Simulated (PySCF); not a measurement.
A mixed set of molecules.

All values: B3LYP/def2-SVPD (PySCF) at GFN2-xTB geometries, gas phase, one conformer each. Core orbitals are frozen in the response; Δα² is half the sum of the squared differences of the principal polarisabilities.

**Question.** Rank by mean static polarisability, highest first.
A. `[SiH3][SiH2]C1C=C1`
B. `C=CC(=N)C=C`
C. `[H]/P=P\C=C`
D. `N#CCP([SiH3])CP`
E. `C(=N\[H])/[C@]12C[C@H]1C2`
F. `C=C(C)CC#N`

**Answer.** D (17.74 Å³), A (13.22 Å³), C (12.25 Å³), B (10.46 Å³), E (9.74 Å³), F (9.42 Å³).

**Question.** Rank by HOMO–LUMO gap, highest first.
A. `C1CCC(=C1F)C`
B. `C#CC[C@H](F)CC`
C. `C=CC(=N)C=C`
D. `P(CP)(CC#N)[SiH3]`
E. `[H]/P=P\C=C`
F. `C=C(C)CC#N`

**Answer.** B (8.20 eV), F (7.15 eV), A (6.78 eV), D (6.37 eV), C (4.86 eV), E (3.99 eV).

**Question.** Rank by HOMO energy, lowest first.
A. `CC1=C(F)CCC1`
B. `C#CC[C@H](F)CC`
C. `C/C=C\CC#N`
D. `C=CC(=N)C=C`
E. `[H]/N=C/[C@]12C[C@H]1C2`

**Answer.** B (-7.76 eV), C (-7.57 eV), D (-7.08 eV), E (-6.77 eV), A (-6.41 eV).

All values together:

| SMILES | formula | μ (D) | HOMO (eV) | LUMO (eV) | α (Å³) | Δα (Å³) | electrons | α per electron (Å³) |
| --- | --- | --- | --- | --- | --- | --- | --- | --- |
| [H]/N=C/[C@]12C[C@H]1C2 | C5H7N | 1.99 | -6.77 | -0.67 | 9.74 | 4.28 | 44 | 0.221 |
| N#CCP([SiH3])CP | C3H9NP2Si | 2.75 | -7.04 | -0.67 | 17.74 | 4.89 | 78 | 0.227 |
| C/C=C\CC#N | C5H7N | 4.22 | -7.57 | -0.37 | 9.53 | 4.08 | 44 | 0.217 |
| C=C(C)CC#N | C5H7N | 3.82 | -7.68 | -0.53 | 9.42 | 3.24 | 44 | 0.214 |
| C#CC[C@H](F)CC | C6H9F | 1.33 | -7.76 | 0.45 | 10.61 | 3.56 | 54 | 0.196 |
| CC1=C(F)CCC1 | C6H9F | 1.74 | -6.41 | 0.38 | 10.39 | 3.68 | 54 | 0.192 |
| C=CC(=N)C=C | C5H7N | 1.99 | -7.08 | -2.22 | 10.46 | 7.50 | 44 | 0.238 |
| [H]/P=P\C=C | C2H4P2 | 2.06 | -6.89 | -2.90 | 12.25 | 10.21 | 46 | 0.266 |
| [SiH3][SiH2]C1C=C1 | C3H8Si2 | 1.21 | -6.76 | -0.76 | 13.22 | 2.17 | 54 | 0.245 |

Conformers: `[H]/[N:2]=[CH:3]/[C@:4]12[CH2:5][C@H:6]1[CH2:7]2` with N2–C3–C4–C5 176°; `[N:1]#[C:2][CH2:3][P:4]([SiH3:5])[CH2:6][PH2:7]` with C2–C3–P4–Si5 -45°, C3–P4–C6–P7 71°, P4–C6–P7–H 70° and 163°; `[CH3:1]/[CH:2]=[CH:3]\[CH2:4][C:5]#[N:6]` with C2–C3–C4–C5 107°; `[CH2:1]=[C:2]([CH3:3])[CH2:4][C:5]#[N:6]` with C1–C2–C4–C5 113°; `[CH:1]#[C:2][CH2:3][C@H:4]([F:5])[CH2:6][CH3:7]` with C2–C3–C4–F5 -173°, C3–C4–C6–C7 -175°; `[CH3:1][C:2]1=[C:3]([F:4])[CH2:5][CH2:6][CH2:7]1` with C2–C3–C5–C6 12°, C3–C5–C6–C7 -18°, C5–C6–C7–C2 19°, C1–C2–C7–C6 170°; `[CH2:1]=[CH:2][C:3](=[NH:4])[CH:5]=[CH2:6]` with C1–C2–C3–N4 0°, C2–C3–C5–C6 180°; `[H]/[P:4]=[P:3]\[CH:2]=[CH2:1]` with C1–C2–P3–P4 180°; `[SiH3:1][SiH2:2][CH:3]1[CH:4]=[CH:5]1` with Si1–Si2–C3–C4 -28°.

**Question.** How closely does the mean polarisability follow the number of electrons in this set?

**Answer.** The correlation coefficient is 0.90; α per electron runs from 0.192 to 0.266 Å³.

Cost: 9 timed runs behind this (TDDFT B3LYP/def2-SVPD; inputs of 8 to 16 atoms) needed 7.8 s to 2.1 min of wall time each (median 21 s), on one thread of Arm Neoverse N1 or Intel Xeon Platinum 8488C (where recorded). Some hosts were shared, so the times are rough.
